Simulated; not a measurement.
Basis sets compared for trans-Ni(CN)2(AsMe3)2 (C₈H₁₈As₂N₂Ni). Charge 0, multiplicity 1. Geometry PBE-D4/def2-SVP. The program on 4 threads of Arm Neoverse V1 on a shared host; times are rough, and most runs start from earlier orbitals.

```xyz
31

Ni   -0.006   -0.010    0.001
C     0.225    0.048   -1.826
N     0.410    0.075   -2.994
As   -1.851    1.299   -0.079
C    -3.413    0.526    0.801
C    -1.621    2.988    0.874
C    -2.523    1.840   -1.830
H    -4.253    1.248    0.801
H    -3.116    0.271    1.836
H    -3.711   -0.397    0.269
H    -1.325    2.746    1.912
H    -0.816    3.573    0.391
H    -2.564    3.569    0.865
H    -1.710    2.356   -2.374
H    -2.787    0.930   -2.401
H    -3.405    2.500   -1.724
C    -0.227   -0.052    1.830
N    -0.397   -0.049    3.001
As    1.841   -1.314    0.079
C     3.427   -0.459   -0.674
C     2.442   -1.961    1.820
C     1.687   -2.938   -0.994
H     4.280   -1.165   -0.681
H     3.682    0.432   -0.069
H     3.174   -0.142   -1.704
H     2.635   -1.088    2.472
H     1.624   -2.549    2.278
H     3.354   -2.579    1.715
H     0.873   -3.567   -0.588
H     1.432   -2.630   -2.026
H     2.640   -3.502   -0.980
```

The restricted singlet is unstable towards broken spin symmetry in Hartree–Fock (as tested in another run); at PBE-D4/def2-SVP, PBE-D4/def2-TZVP, PBE0-D4/def2-SVP, PBE0-D4/def2-TZVP this wasn't settled.

Binding counts from free atoms (Ni triplet, C triplet, N quartet, As quartet, H doublet) in the same basis, without a counterpoise term.

```json
{"level": "PBE-D4/def2-SVP", "functions": "325", "energy (Eh)": "-6402.8494", "HOMO (eV)": "-4.90", "LUMO (eV)": "-2.07", "binding per atom (eV)": "4.17", "wall time": "12 s"}
{"level": "PBE0-D4/def2-SVP", "functions": "325", "energy (Eh)": "-6402.9990", "HOMO (eV)": "-6.94", "LUMO (eV)": "-0.87", "binding per atom (eV)": "4.05", "wall time": "24 s"}
```

**Question.** Estimate the rows for PBE-D4/def2-TZVP (with forces), PBE0-D4/def2-TZVP.

**Answer.** 
| level | functions | energy (Eh) | HOMO (eV) | LUMO (eV) | binding per atom (eV) | wall time |
| --- | --- | --- | --- | --- | --- | --- |
| PBE-D4/def2-TZVP (with forces) | 559 | -6404.1045 | -5.23 | -2.28 | 4.13 | 29 s |
| PBE0-D4/def2-TZVP | 559 | -6404.2369 | -7.21 | -1.08 | 4.01 | 72 s |
